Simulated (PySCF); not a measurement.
**Basis-set dependence of excited states**

C3H9GaSi.
SMILES: `C1[CH2][GaH][CH2][SiH2]1`

TDDFT with PBE0 (PySCF), vertical singlets, core orbitals frozen in the response, spherical d and f functions. The structure is a single PBE0-D3(BJ)/def2-SVP conformer in the gas phase; no vibrational or solvent corrections. Relativistic effects, spin–orbit coupling among them, are left out although an element past zinc is present.

Problem. Compare 6-31G*, def2-SVP, def2-SVPD, aug-cc-pVDZ, def2-TZVP and def2-TZVPD for this molecule.

Solution. 

```csv
basis,functions,diffuse,S1 (eV),S2 (eV),S3 (eV),S4 (eV),S5 (eV),LUMO (eV),α (au)
6-31G*,110,no,4.46,5.07,5.94,6.60,6.70,-1.14,76.7
def2-SVP,137,no,4.53,5.08,6.00,6.58,6.84,-1.18,79.9
def2-SVPD,194,yes,4.53,5.07,5.99,6.29,6.56,-1.23,89.7
aug-cc-pVDZ,213,yes,4.49,5.04,5.94,6.02,6.37,-1.26,91.4
def2-TZVP,232,no,4.50,5.06,5.97,6.56,6.58,-1.21,87.8
def2-TZVPD,289,yes,4.49,5.05,5.96,6.13,6.55,-1.23,91.1
```

States are compared by their number. Against the largest diffuse basis here (def2-TZVPD, itself not a converged limit), sets without diffuse functions differ by up to 0.04 eV in S1 and 0.30 eV in S5; the smaller diffuse sets differ by up to 0.03 and 0.18 eV. State by state, the largest deviation of a set without diffuse functions is S1 0.04, S2 0.03, S3 0.04, S4 0.47, S5 0.30 eV. The same number needn't mean the same state in each row. Against def2-TZVPD the polarisability deviates by -16% in 6-31G*, -12% in def2-SVP, -2% in def2-SVPD, 0% in aug-cc-pVDZ, -4% in def2-TZVP.

Wall times with 14 atoms in the input: TDDFT PBE0/6-31G*, 14 s; TDDFT PBE0/def2-SVP, 18 s; TDDFT PBE0/aug-cc-pVDZ, 40 s; TDDFT PBE0/def2-TZVP, 43 s; TDDFT PBE0/def2-TZVPD, 66 s; TDDFT PBE0/def2-SVPD, 3.5 min. They ran on one thread of Arm Neoverse V1 or Arm Neoverse V2. This isn't a like-for-like benchmark. The hosts were shared with other jobs.
